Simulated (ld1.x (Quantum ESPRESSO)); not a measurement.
**Configuration tests for calcium (PAW)**

- Element: calcium
- Generator: ld1.x (Quantum ESPRESSO) 7.5
- Type: PAW
- Functional: LDA (PZ)
- Relativity: scalar-relativistic
- Frozen core: [Ne]
- Valence charge: 10
- Reference configuration: 3s2 3p6 3d0 4s2 4p0
- Partial waves: 3s (bound): rcut 1.55, rcutus 1.75 bohr; 4s (bound): rcut 1.55, rcutus 1.75 bohr; 3p (bound): rcut 1.75, rcutus 2.05 bohr; 4p (bound, empty): rcut 1.75, rcutus 2.05 bohr; 3d (bound, empty): rcut 3.05, rcutus 3.35 bohr; 3d channel at 0.2 Ry: rcut 3.05, rcutus 3.35 bohr
- Local potential: all-electron potential smoothed inside 2.00 bohr (lloc = -1)
- Core correction: Bessel-smoothed model core inside 1.65 bohr
- Augmentation charge: PSQ, inside the norm-conserving radii

Energies are relative to the spin-unpolarised reference configuration 3s2 3p6 3d0 4s2 4p0; without spin polarisation the order of configurations can differ from experiment. Spin-polarised rows fill each open shell by Hund’s rule, majority spin first.

Its overlap operator is not positive definite in a basis up to 400 Ry (lowest eigenvalue s -0.57), so the file is unfit for use: the generalised eigenproblem breaks down once the basis is large enough, and its test numbers describe a broken file.

| valence configuration | charge | ΔE all-electron (eV) | error AE − PS (meV) |
| --- | --- | --- | --- |
| 3s2 3p6 3d0 4s1 4p0 | +1 | 6.463 | -0.3 |
| 3s2 3p6 3d0 4s0 4p0 | +2 | 18.413 | -0.8 |
| 3s2 3p6 3d0 4s1.5 4p0 | +0.5 | 2.567 | -0.1 |
| 3s2 3p6 3d1 4s0 4p0 | +1 | 7.799 | -22 |
| 3s2 3p6 3d1 4s1 4p0 | 0 | 2.242 | -35 |
| 3s2 3p6 3d0 4s0 4p1 | +1 | 9.585 | +0.2 |
| 3s2 3p6 3d0 4s0 4p2 | 0 | 5.117 | +0.1 |
| 3s2 3p6 3d0 4s1 4p0 (spin-polarised) | +1 | 6.255 | -0.2 |
| 3s2 3p6 3d0 4s1.5 4p0 (spin-polarised) | +0.5 | 2.528 | -0.1 |

Levels in the configuration 3s2 3p6 3d0 4s1.5 4p0:

| level | all-electron (eV) | pseudo (eV) |
| --- | --- | --- |
| 3s | -50.123 | -50.124 |
| 3p | -31.264 | -31.265 |
| 4s | -6.434 | -6.434 |

The ghost test of this file was not conclusive.

Run time: the calculation behind this took 2.2 s (wall time) on one thread (processor not recorded).
